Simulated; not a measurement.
Reactions of CH$_{6}$BFOSi (`CBO[SiH2]F`).

Calculated with an electronic-structure code (gas phase, PBE0-D4/def2-TZVP geometries, no zero-point term in ΔE). CCSD(T)/CBS is the MP2 limit (def2-TZVPP, def2-QZVPP) plus CCSD(T) − MP2 in def2-TZVPP, frozen cores. This one scheme is used for every species. DFT in def2-TZVPP. B3LYP here is the variant with VWN-RPA as its local correlation; programs differ in this. def2 core potentials past Kr. For Br, Se, Te outer-core shells are correlated without core-valence functions, which leaves a few kJ/mol of doubt a bond. Scalar relativity is left out up to krypton. Each species was taken in one conformer, which may not be the lowest.

| reaction | PBE0-D4 (kJ/mol) | MP2/CBS(def2) (kJ/mol) | B3LYP-D4 (kJ/mol) | CCSD(T)/CBS(def2) (kJ/mol) |
| --- | --- | --- | --- | --- |
| `CBO[SiH2]F` + H₂Se → `F[SiH2][SeH]` + `CBO` | 27 | 35 | 40 | 38 |
| `CBO[SiH2]F` + `N[SiH2]S` → `N[SiH2]S[SiH2]F` + `CBO` | 16 | 25 | 29 | 29 |
| `CBO[SiH2]F` + `N[SiH](Cl)Cl` → `BO[SiH2]F` + `C[Si](N)(Cl)Cl` | 1 | -4 | 0 | -1 |
| `CBO[SiH2]F` + `C#CO` → `C#CO[SiH2]F` + `CBO` | -1 | -3 | -1 | -1 |
| `CBO[SiH2]F` + `CC[SiH](Cl)Cl` → `F[SiH2][SiH](Cl)Cl` + `CBOCC` | 184 | 218 | 192 | 203 |
| `CBO[SiH2]F` + H₂O → `CBO` + `O[SiH2]F` | -10 | -5 | -8 | -5 |
| `CBO[SiH2]F` + `C[Te]C` → `CB[Te]C` + `CO[SiH2]F` | 114 | 125 | 122 | 123 |
| `CBO[SiH2]F` + HCl → `CBCl` + `O[SiH2]F` | 32 | 32 | 39 | 37 |
| `CBO[SiH2]F` + `O=CO` → `O=CO[SiH2]F` + `CBO` | 12 | 11 | 12 | 11 |
| `CBO[SiH2]F` + `N[SiH](Cl)Br` → `CBO[SiH](N)F` + `Cl[SiH2]Br` | -10 | -7 | -10 | -10 |

Largest T1 diagnostic: 0.016, for `O=CO`.

Wall-clock times of runs on species here (2 to 14 atoms): PBE0-D4/def2-TZVPP single point (26 runs), 0.2 to 13 s each on 2 to 4 threads, plus one NVIDIA H100 GPU for one of the runs; PBE0-D4/def2-TZVP vibrational analysis (21 runs), 0.8 s to 5 min each on 2 to 4 threads. They ran on various AMD EPYC, Arm Neoverse and Intel Xeon processors (where recorded). Some hosts and some GPUs were shared, and the program was a development build.
